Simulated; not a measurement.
A nudged elastic band was laid between two geometries of AsH3 + H5NSn (11 atoms, charge 0, multiplicity 1).

Level of theory: UKS PBE0-D4/def2-SVP.

| Item | Value |
| --- | --- |
| movable images | 7 |
| climbing image | yes |
| spring | 5.0 eV/Å² |
| optimiser | quadratic models (default) |
| start path | through a guess of the saddle point |
| force threshold | 0.05 eV/Å |
| iteration limit | 60 |
| end points | relaxed |

Image 0:

```xyz
11
Properties=species:S:1:pos:R:3
Sn -0.584 -0.423 -1.507
N 1.317 0.304 -1.275
H -0.607 -1.246 -3.009
H -1.073 -1.500 -0.256
H -1.595 0.958 -1.532
H 0.808 0.426 1.518
As 0.050 0.518 2.840
H 1.999 -0.394 -0.986
H 1.371 1.072 -0.610
H -1.155 1.166 2.160
H -0.530 -0.881 2.658
```

Image 8:

```xyz
11
Properties=species:S:1:pos:R:3
Sn -1.251 -0.290 -0.623
N 1.695 0.580 -0.481
H -0.353 -1.604 -1.256
H -2.921 -0.747 -0.676
H -1.102 1.095 -1.623
H 1.955 1.324 0.166
As -0.637 0.280 1.848
H 2.368 -0.173 -0.342
H 1.859 0.945 -1.418
H -1.844 -0.442 2.443
H 0.231 -0.969 1.962
```

Task: Which bonds break or form, and what moves?

Result: Bonds broken: Sn1–N2, H6–As7. Bonds formed: Sn1–As7, N2–H6. AsH3 + H5NSn becomes AsH5Sn + H3N.

Task: What energy profile does the band end with?

Result: The forces met the threshold. The highest image is number 3 of 0 to 8, 15.0 kcal/mol above the first end and 38.2 kcal/mol above the last; the last end lies 23.2 kcal/mol below the first. A vibrational analysis at the climbing image gives one clearly imaginary mode, 339i cm⁻¹: a first-order saddle point. The orbitals were unrestricted but ended closed-shell.

| image | path coordinate (Å) | energy (kcal/mol) | Sn1–N2 (Å) | H6–As7 (Å) | Sn1–As7 (Å) |
| --- | --- | --- | --- | --- | --- |
| 0 | 0.00 | 0.0 | 2.05 | 1.53 | 4.49 |
| 1 | 0.81 | 0.2 | 2.05 | 1.53 | 4.30 |
| 2 | 1.62 | 1.1 | 2.06 | 1.55 | 4.00 |
| 3 | 2.43 | 15.0 | 2.17 | 2.02 | 3.70 |
| 4 | 3.67 | -1.8 | 2.46 | 2.33 | 2.84 |
| 5 | 4.90 | -16.5 | 2.97 | 2.74 | 2.64 |
| 6 | 6.13 | -22.2 | 3.08 | 3.12 | 2.62 |
| 7 | 7.37 | -22.7 | 3.09 | 3.19 | 2.61 |
| 8 | 8.60 | -23.2 | 3.08 | 3.26 | 2.61 |

Task: What is the geometry of the highest image?

Result: 
```xyz
11
Properties=species:S:1:pos:R:3
Sn -0.737 -0.367 -1.127
N 1.254 0.218 -0.508
H -0.398 -0.802 -2.757
H -1.207 -1.715 -0.217
H -1.692 1.034 -1.060
H 0.973 0.442 0.615
As -0.020 0.617 2.366
H 1.958 -0.523 -0.578
H 1.619 1.054 -0.976
H -1.406 0.921 1.780
H -0.345 -0.879 2.462
```

Task: What are the harmonic wavenumbers there?

Result: 339i, 99, 114, 158, 245, 329, 375, 417, 439, 469, 638, 683, 726, 784, 824, 893, 989, 1409, 1491, 1582, 1921, 1995, 2017, 2151, 2171, 3461, 3580 cm⁻¹.

Time of the run: 11 min on 4 threads of Arm Neoverse N1 (shared host), peak memory 0.44 GiB.
